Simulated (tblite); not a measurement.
Species: C₆H₃F₃O.
SMILES with atom numbers: `[O:1]=[C:2]1[CH2:3][CH:4]=[C:5]1[C:6]([F:7])=[C:8]([F:9])[F:10]` (hydrogens: H11, H12 on C3; H13 on C4)

Computed with GFN2-xTB (tblite), gas phase: nudged elastic band of 9 images (0 to 8), spring 0.2 eV/Å², climbing image at the end, force threshold 0.05 eV/Å. The top image wasn't refined or checked by frequencies; at this threshold it can lie a kcal/mol or more above the true saddle point of the method.

The band describes a rotation about C5–C6 (fully substituted alkene carbon, vinylic C–F carbon), followed by the dihedral C2–C5–C6–F7, from the optimised start (180°) to a second optimised geometry at 0°.

Q: Give the energy profile along the converged band.

A: 
| image | dihedral (°) | E (eV) | C5–C6 (Å) | C2···F7 (Å) | largest true force (eV/Å) |
| --- | --- | --- | --- | --- | --- |
| 0 | 180 | 0.000 | 1.438 | 3.83 | 0.00 |
| 1 | -158 | 0.020 | 1.441 | 3.81 | 0.03 |
| 2 | -135 | 0.083 | 1.450 | 3.74 | 0.05 |
| 3 | -112 | 0.161 | 1.460 | 3.63 | 0.04 |
| 4 | -88 | 0.199 | 1.465 | 3.49 | 0.04 |
| 5 | -66 | 0.175 | 1.461 | 3.33 | 0.06 |
| 6 | -44 | 0.110 | 1.452 | 3.20 | 0.07 |
| 7 | -22 | 0.049 | 1.444 | 3.11 | 0.06 |
| 8 | 0 | 0.024 | 1.441 | 3.07 | 0.01 |

Barriers of this band. The top is image 4 at -88°: 0.199 eV forward and 0.175 eV back; the end lies 0.024 eV above the start. The central bond is 0.027 Å longer at the top than at the start.

Q: What rate follows at 298 K for crossing this barrier forward?

A: Taking the electronic barrier for the free energy of activation (no zero-point or entropy terms, transmission 1), rate = (kT/h)·exp(−ΔE/kT) ≈ 3 × 10^9 s⁻¹, whose inverse is 4 × 10^-10 s. An error of 1 kcal/mol in the barrier changes this by a factor of 5, and the method and the loose band can each miss by that much or more.

Q: How would the two end points share their population at 298 K, from these energies alone?

A: exp(−ΔE/kT) with ΔE = 0.024 eV gives 0.39 for the higher one (end) against 1 for the lower, without vibrational, rotational or degeneracy terms. GFN2-xTB can put conformers this close in the wrong order.

What follows is the cost of the whole band run. Rough CPU time on one thread of a shared machine: about 10 s.

Cost: the tblite run behind this (13 atoms in its input) took 9.6 s (wall time) on one thread (processor not recorded).
